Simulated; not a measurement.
Reactions of `CC(C)(C)[O][Hf]([F])([F])[F]`.

Calculated with an electronic-structure code (gas phase, PBE0-D4/def2-TZVP geometries, no zero-point term in ΔE). CCSD(T)/CBS adds triple-zeta CCSD(T) − MP2 to the extrapolated MP2 energy (def2 sets, frozen cores). This one scheme is used for every species. DFT in def2-TZVPP. def2 core potentials past Kr. For Hf, I, Sn outer-core shells are correlated without core-valence functions, which leaves a few kJ/mol of doubt a bond. One conformer a species, not always the lowest. Close contacts that the SMILES don't draw, and that count in the energies: H···Hf 2.70 Å in `C[S][Hf]([F])([F])[F]`.

```
                                                                                                             reaction  revPBE-D4 (eV)  CCSD(T)/CBS(def2) (eV)
                              `CC(C)(C)[O][Hf]([F])([F])[F]` + `CCN(C)C` → `CC[N](C)[Hf]([F])([F])[F]` + `COC(C)(C)C`            1.09                    1.17
                                        `CC(C)(C)[O][Hf]([F])([F])[F]` + H₂O → `[OH][Hf]([F])([F])[F]` + tert-butanol            0.15                    0.20
                                          `CC(C)(C)[O][Hf]([F])([F])[F]` + HI → `[F][Hf]([F])([F])[I]` + tert-butanol            0.02                    0.04
                             `CC(C)(C)[O][Hf]([F])([F])[F]` + isobutene → `CC(C)=CC(C)(C)C` + `[OH][Hf]([F])([F])[F]`           -0.05                   -0.01
                      `CC(C)(C)[O][Hf]([F])([F])[F]` + `O=Cc1ccccc1` → `[F][Hf]([F])([F])[c]1ccccc1` + `CC(C)(C)OC=O`            1.52                    1.62
`CC(C)(C)[O][Hf]([F])([F])[F]` + `[NH2][Sn]([F])([F])[F]` → `[NH2][Hf]([F])([F])[F]` + `CC(C)(C)[O][Sn]([F])([F])[F]`            0.64                    0.69
                       `CC(C)(C)[O][Hf]([F])([F])[F]` + ethylmethylamine → `CC[N](C)[Hf]([F])([F])[F]` + tert-butanol            0.79                    0.85
                                                 `CC(C)(C)[O][Hf]([F])([F])[F]` → `[OH][Hf]([F])([F])[F]` + isobutene            0.83                    0.88
                                      `CC(C)(C)[O][Hf]([F])([F])[F]` + CH₃SH → `C[S][Hf]([F])([F])[F]` + tert-butanol            0.60                    0.67
                                   `CC(C)(C)[O][Hf]([F])([F])[F]` + ethanol → `CCOC(C)(C)C` + `[OH][Hf]([F])([F])[F]`            0.07                    0.09
```

Largest T1 diagnostic: 0.016, for `[OH][Hf]([F])([F])[F]`.

Wall-clock times of runs on species here (2 to 24 atoms): PBE0-D4/def2-TZVPP single point (22 runs), 0.2 to 17 s each on 2 to 5 threads, plus one NVIDIA H100 GPU for 9 of the runs; PBE-D4/def2-TZVPP single point (22 runs), 0.25 to 13 s each on 2 to 5 threads, plus one NVIDIA H100 GPU for 9 of the runs; PBE0-D4/def2-TZVP relaxation (22 runs), 0.8 to 92 s each on 2 to 5 threads, plus one NVIDIA H100 GPU for 11 of the runs; PBE0-D4/def2-TZVP vibrational analysis (13 runs), 0.8 s to 3.3 min each on 2 to 4 threads, plus one NVIDIA H100 GPU for 3 of the runs. They ran on various AMD EPYC, Arm Neoverse and Intel Xeon processors (where recorded). Some hosts and some GPUs were shared with other jobs. The program was a development build.
